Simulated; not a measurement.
The numbers below are computed, except where a source is named.
N+, configuration [He] 2s2 2p2 (the NIST ground configuration). Level of theory: Dirac Kohn-Sham, PBE, spin-unpolarised, spherical densities, finite nucleus; open shells are shared between the two j in proportion to 2j + 1; Fermi nuclear charge, rms radius 2.5582 fm (a radial shooting solver on a logarithmic mesh with Libxc functionals).

Normalised radial functions P(r) = r R(r) (large component), r in bohr:

```
   r/bohr * 2s1/2 (the largest magnitude, 0.922, reaches the edge; | marks zero)
  0.01639                             |   *
  0.02239                             |    *
  0.03035                             |     *
  0.04146                             |       *
  0.05664                             |        *
  0.07676                             |          *
   0.1049                             |           *
   0.1433                             |           *
   0.1942                             |        *
   0.2652                             |   *
   0.3624                         *   |
   0.4911                *            |
   0.6709       *                     |
   0.9166  *                          |
    1.242    *                        |
    1.697           *                 |
    2.318                   *         |
    3.142                         *   |
    4.293                            *|
```

2s1/2: eigenvalue -32.462 eV, 1 radial node at r = 0.318 bohr, <r> = 1.24 bohr, 90 % of the charge inside 1.97 bohr.

Time and hardware: the run behind this needed 0.06 s of wall time on one thread (processor not recorded).
